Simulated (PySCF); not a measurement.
**A fit for the ¹⁷O shielding**

GIAO PBE0/pcSseg-1 on GFN2-xTB geometries (PySCF 2.14.0 with density-fitted response routines, gas phase, non-relativistic):

```tsv
SMILES	Hirshfeld charge (e) of O	σ(O) (ppm)
CN[SiH2]C(=O)[SiH2][C@H](C)[SiH3]	-0.210	-939.7
CN1[SiH2]C(=O)[SiH2][C@H]1[SiH3]	-0.213	-949.3
CN[SiH2]C(=O)CC[SiH3]	-0.147	-416.8
CN[SiH2]C(=O)[SiH2]C	-0.211	-869.1
CN[SiH2]C(=O)[SiH2][SiH2][SiH3]	-0.202	-826.1
CN[Si@@H]1C(=O)[SiH2][C@@H]1[SiH3]	-0.218	-892.2
```

**Question.** Fit σ(O) as a line in the Hirshfeld charge of O. How well does it hold?

**Answer.** σ = 666.0 + 7401.5 x, with x in e; correlation +0.98, rms deviation 36.4 ppm, largest 55.3 ppm at `CN[Si@@H]1C(=O)[SiH2][C@@H]1[SiH3]`. A charge says how many electrons sit at the atom, not how easily they circulate, so such a line holds only within like compounds.

**Question.** A further member, `CN[SiH2]C(=O)[SiH2]C[SiH3]`, has x = -0.202. What does the line predict, and what does the calculation give?

**Answer.** The line gives -829.1 ppm; the calculation -815.8 ppm, a difference of 13.3 ppm, within the usual scatter of the fit.

Run times: 7 timed runs behind this (PBE0/pcSseg-1 NMR shielding; inputs of 18 to 24 atoms) took 58 s to 3.6 min of wall time each (median 2.2 min), on one thread of various AMD EPYC, Arm Neoverse and Intel Xeon processors. The hosts were shared with other jobs.
